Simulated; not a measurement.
C2H8ClNSi can be A, `C[SiH](Cl)CN`, or B, `CCN[SiH2]Cl`.

Computed with an electronic-structure code on PBE0-D4/def2-TZVP structures; ΔE is electronic, products minus reactants. CCSD(T)/CBS is the MP2 limit (def2-TZVPP, def2-QZVPP) plus CCSD(T) − MP2 in def2-TZVPP, frozen cores. Functionals use def2-TZVPP. B3LYP here is the variant with VWN-RPA as its local correlation; programs differ in this. Each species was taken in one conformer, which may not be the lowest.

A:

Z-matrix (Å, degrees):
```
C
Si 1 1.859
H 1 1.092 2 111.0
H 1 1.092 2 110.7 3 120.2
H 1 1.094 2 110.3 3 -120.1
Cl 2 2.075 1 108.7 3 -60.2
C 2 1.873 1 112.0 3 57.8
H 2 1.483 1 111.5 3 -177.0
N 7 1.455 2 111.1 1 -175.4
H 7 1.103 2 108.6 1 -47.7
H 7 1.098 2 106.0 1 66.2
H 9 1.012 7 110.7 2 58.5
H 9 1.012 7 111.4 2 177.9
```

B:

```xyz
13

C     0.855   -0.239   -1.520
C    -0.518   -0.134   -0.878
N    -0.549    0.699    0.311
Si   -0.422    0.113    1.898
Cl    1.455   -0.601    2.430
H     1.219    0.747   -1.823
H     0.819   -0.870   -2.412
H     1.579   -0.665   -0.822
H    -0.871   -1.131   -0.596
H    -1.242    0.248   -1.607
H    -0.284    1.657    0.138
H    -0.717    1.225    2.827
H    -1.325   -1.049    2.052
```

(1) Which is lower in electronic energy at CCSD(T)/CBS, and by how much? (Best estimate.)

(2) Give E(B) − E(A) in kJ/mol with HF/def2-TZVPP, CCSD(T)/def2-TZVPP, PBE0-D4, r2SCAN-D4, B2PLYP, B3LYP, MP2/def2-TZVPP. (An estimate is asked.)

Largest T1 diagnostic: 0.010.

Results:

(1) The calculation gave: B, by 30.4 kJ/mol.

(2) The program gave: HF/def2-TZVPP -43.5, CCSD(T)/def2-TZVPP -31.7, PBE0-D4 -25.5, r2SCAN-D4 -26.7, B2PLYP -33.0, B3LYP -32.5, MP2/def2-TZVPP -31.7. None reverses the order clearly.

In def2-TZVPP, CCSD(T) changes the Hartree–Fock value by +11.8 kJ/mol (the triples alone add +1.2 kJ/mol) and MP2 changes it by +11.8 kJ/mol.

Wall-clock times of runs on species here (13 atoms): PBE0-D4/def2-TZVPP single point (2 runs), 3.2 to 3.3 s each; r2SCAN-D4/def2-TZVPP single point (2 runs), 4.4 to 5 s each; MP2/def2-QZVPP single point (2 runs), 27 to 30 s each; PBE0-D4/def2-TZVP relaxation (2 runs), 26 to 38 s each; PBE0-D4/def2-TZVP vibrational analysis, 3 min; CCSD(T)/def2-TZVPP single point (2 runs), 2.5 to 3.6 min each. They ran on 4 threads of Arm Neoverse V2 or Intel Xeon at 2.8 GHz. The hosts were shared with other jobs. The program was a development build.
